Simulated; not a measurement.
`OC(F)[O][GeH3]` and `CCOC(O)F` differ in one atom or group.

PBE0-D4/def2-TZVP geometries, multiplicity 1. Each molecule was computed in one conformer, which needn't be the lowest.

Scalar relativity is left out up to krypton.

```tsv
property	`OC(F)[O][GeH3]`
HOMO–LUMO gap (B3LYP/def2-TZVPP) / eV	8.73
HOMO energy (ωB97M-V/def2-TZVPP) / eV	-11.18
HOMO energy (PBE/def2-TZVPP) / eV	-7.26
LUMO energy (PBE/def2-TZVPP) / eV	-0.52
size of the dipole moment (PBE/def2-TZVPP) / D	1.25
LUMO energy (PBE0/def2-TZVPP) / eV	0.39
```

Q: Give the same properties after the change, and the shifts. (Estimate.)

A: The calculation gave: 
```json
{"property": "HOMO–LUMO gap (B3LYP/def2-TZVPP) / eV", "`CCOC(O)F`": "8.90", "shift": "0.17"}
{"property": "HOMO energy (ωB97M-V/def2-TZVPP) / eV", "`CCOC(O)F`": "-10.73", "shift": "0.45"}
{"property": "HOMO energy (PBE/def2-TZVPP) / eV", "`CCOC(O)F`": "-6.62", "shift": "0.64"}
{"property": "LUMO energy (PBE/def2-TZVPP) / eV", "`CCOC(O)F`": "0.38", "shift": "0.90"}
{"property": "size of the dipole moment (PBE/def2-TZVPP) / D", "`CCOC(O)F`": "2.24", "shift": "0.99"}
{"property": "LUMO energy (PBE0/def2-TZVPP) / eV", "`CCOC(O)F`": "1.23", "shift": "0.84"}
```

With PBE0 the HOMO rises by 0.54 eV and the LUMO rises by 0.84 eV, so the gap widens by about 0.30 eV. PBE moves the HOMO by 0.64 eV and ωB97M-V by 0.45 eV. Dipoles are sizes alone; their direction can turn.

B3LYP here is the variant with VWN-RPA as its local correlation; programs differ in this.

Positive LUMOs are unbound, so they and the gaps depend on the basis.

Wall-clock times of runs on species here (10 to 13 atoms): PBE0-D4/def2-TZVPP single point (2 runs), 1.4 to 3.1 s each on 2 to 4 threads, plus one NVIDIA H100 GPU for one of the runs; PBE0-D4/def2-TZVP relaxation (2 runs), 6 to 36 s each on 2 to 4 threads, plus one NVIDIA H100 GPU for one of the runs. They ran on AMD EPYC 7R13 or Arm Neoverse V1. The hosts and some GPUs were shared, so the times are rough. The program was a development build.
